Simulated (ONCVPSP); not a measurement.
**Pseudopotential generation for Cu: ONCV, PW91, scalar-relativistic.**

* Element: Cu
* Generator: ONCVPSP 4.0.1
* Type: optimised norm-conserving Vanderbilt (ONCV)
* Functional: PW91
* Relativity: scalar-relativistic
* Frozen core: [Ne] 3s2
* Valence charge: 17
* Reference configuration: 3p6 3d10 4s1
* Partial waves: 4s: rc 2.32 bohr, ncon 4, nbas 7, qcut 3.4 1/bohr, 2 projectors, debl 2.7 Ha; 3p: rc 1.16 bohr, ncon 4, nbas 8, qcut 11.5 1/bohr, 2 projectors, debl 2.8 Ha; 3d: rc 0.96 bohr, ncon 4, nbas 9, qcut 16.1 1/bohr, 3 projectors, debl 0.9 Ha
* Local potential: polynomial inside 0.66 bohr (lpopt 5, dvloc0 0 Ha)
* Core correction: polynomial model core, fcfact 0.7

Calculated quality:

```
Cutoffs needed             : 102 Ha and 116 Ha (the cutoffs (Ha) at which the residual kinetic energy of the hardest occupied pseudo-wave falls to 1 and 0.1 mHa per electron)
Ghost test                 : ghosts flagged at negative energy: s at -265.9 eV; no localised positive-energy state flagged; a true bound ghost makes a file unfit for plane-wave use
Configuration tests        : 1 of 4 tests not solved or not reliable
rms error of d²Exc/dni dnj : 3.46 mHa without and 0.99 mHa with the model core
```

Generation and tests took about 4.3 s on one core of a shared server CPU.
